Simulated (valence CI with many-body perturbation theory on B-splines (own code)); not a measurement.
## Md87+: E2, M1 decay

Calculated by configuration interaction combined with many-body perturbation theory (CI+MBPT): four valence electrons over a frozen Dirac-Fock core [Ne], a basis of 11 s, 11 p, 10 d, 8 f, 5 g, 2 h functions for each j, with the one-electron correlation potential Σ1 (screened to all orders), the two-electron term Σ2, the three-electron term Σ3, Breit, model QED; selected single and double excitations, second order for the rest, scaled by the run's own slope (own B-spline code, finite nucleus).

The last digits are not significant, and no measured levels were compared; by estimate large intervals hold to a few tenths of a per cent, small ones and those within an open d or f shell to about a per cent. Among the levels kept, up to 630 cm⁻¹ of a level comes from second order outside the variational space, and about a tenth of that is noise between levels of different J, which matters for small intervals.

Lines 1 to 29 of 29 in falling wavelength, among levels below 50783 × 10³ cm⁻¹, chosen from the decays that carry over 1 % of a level's rate. Wavelengths and rates use the calculated energies. Electric multipoles are in the length gauge, E1 and E2 with the static RPA response of the core. S is in atomic units (e²a₀⁴ for E2 and M2, e²a₀⁶ for E3), for M1 in squared Bohr magnetons. Weak lines are less certain than strong ones. Lines between different terms over intervals too small for the method are left out, as are lines whose strength nearly cancels.

Levels are named by their leading jj configuration (3d3/2^4 stands for four electrons in 3d with j = 3/2), which in mixed levels can hold well under half, so a name can repeat and another be missing. Letters in brackets count levels of one name in rising energy.

```tsv
λ vac (Å)	Upper	Lower	Type	A (s⁻¹)	S (a.u.)
7.657	(3s 3p1/2 3p3/2 3d5/2) J=4 [a]	(3s 3p1/2^2 3d5/2) J=3	M1	2.14e+10	3.21e+00
7.543	(3s 3p1/2 3p3/2 3d3/2) J=0	(3s 3p1/2^2 3d3/2) J=1	M1	2.19e+10	3.49e-01
7.530	(3s 3p1/2 3p3/2 3d3/2) J=1 [a]	(3s 3p1/2^2 3d3/2) J=1	M1	2.07e+10	9.82e-01
7.502	(3s 3p1/2 3p3/2 3d5/2) J=5	(3s 3p1/2^2 3d5/2) J=3	E2	1.98e+09	4.63e-04
7.441	(3s^2 3p3/2 3d5/2) J=4	(3s^2 3p1/2 3d5/2) J=3	M1	2.04e+10	2.81e+00
7.441	(3s^2 3p3/2 3d5/2) J=4	(3s^2 3p1/2 3d5/2) J=3	E2	8.52e+08	1.56e-04
7.426	(3s 3p1/2 3p3/2 3d3/2) J=4	(3s 3p1/2^2 3d3/2) J=2	E2	2.22e+09	4.02e-04
7.424	(3s^2 3p3/2 3d5/2) J=4	(3s^2 3p1/2 3d5/2) J=2	E2	1.57e+09	2.84e-04
7.386	(3s^2 3p1/2 3p3/2) J=1	(3s^2 3p1/2^2) J=0	M1	2.68e+10	1.20e+00
7.352	(3s^2 3p3/2 3d5/2) J=2	(3s^2 3p1/2 3d5/2) J=2	M1	1.59e+10	1.17e+00
7.332	(3s^2 3p1/2 3p3/2) J=2	(3s^2 3p1/2^2) J=0	E2	2.12e+09	2.01e-04
7.328	(3s^2 3p3/2^2) J=2	(3s^2 3p1/2 3p3/2) J=2	M1	2.05e+10	1.49e+00
7.328	(3s^2 3p3/2^2) J=2	(3s^2 3p1/2 3p3/2) J=2	E2	3.74e+09	3.53e-04
7.276	(3s^2 3p3/2^2) J=2	(3s^2 3p1/2 3p3/2) J=1	M1	2.05e+10	1.46e+00
7.276	(3s^2 3p3/2^2) J=2	(3s^2 3p1/2 3p3/2) J=1	E2	1.63e+09	1.48e-04
7.200	(3s^2 3p3/2^2) J=0	(3s^2 3p1/2 3p3/2) J=2	E2	5.72e+09	9.88e-05
7.149	(3s^2 3p3/2^2) J=0	(3s^2 3p1/2 3p3/2) J=1	M1	4.27e+10	5.79e-01
5.409	(3s 3p1/2 3p3/2 3d3/2) J=4	(3s^2 3p1/2 3p3/2) J=2	E2	6.38e+09	2.38e-04
5.360	(3s 3p1/2^2 3d3/2) J=2	(3s^2 3p1/2^2) J=0	E2	8.15e+09	1.61e-04
5.340	(3p1/2^2 3d3/2^2) J=2	(3s 3p1/2^2 3d3/2) J=2	E2	1.61e+10	3.12e-04
5.313	(3p1/2^2 3d3/2^2) J=2	(3s 3p1/2^2 3d3/2) J=1	E2	7.49e+09	1.41e-04
5.250	(3p1/2^2 3d3/2^2) J=0	(3s 3p1/2^2 3d3/2) J=2	E2	2.52e+10	8.97e-05
4.629	(3s 3p1/2 3d5/2^2) J=4 [b]	(3s^2 3p1/2 3d5/2) J=3	E2	4.43e+10	7.56e-04
4.613	(3s 3p1/2^2 3d5/2) J=2	(3s^2 3p1/2^2) J=0	E2	2.97e+10	2.77e-04
4.608	(3p1/2^2 3d5/2^2) J=2	(3s 3p1/2^2 3d5/2) J=2	E2	3.73e+10	3.46e-04
4.597	(3p1/2^2 3d5/2^2) J=4	(3s 3p1/2^2 3d5/2) J=3	E2	3.01e+10	4.97e-04
4.591	(3p1/2^2 3d3/2 3d5/2) J=4	(3s 3p1/2^2 3d3/2) J=2	E2	2.16e+10	3.54e-04
4.563	(3p1/2^2 3d3/2 3d5/2) J=1	(3s 3p1/2^2 3d3/2) J=1	E2	2.19e+10	1.16e-04
4.542	(3p1/2^2 3d5/2^2) J=0	(3s 3p1/2^2 3d5/2) J=2	E2	4.98e+10	8.59e-05
```

Run time: the calculation behind this took 2.1 min of wall time on one thread of Arm Neoverse V1. The host was shared, so the time is rough.
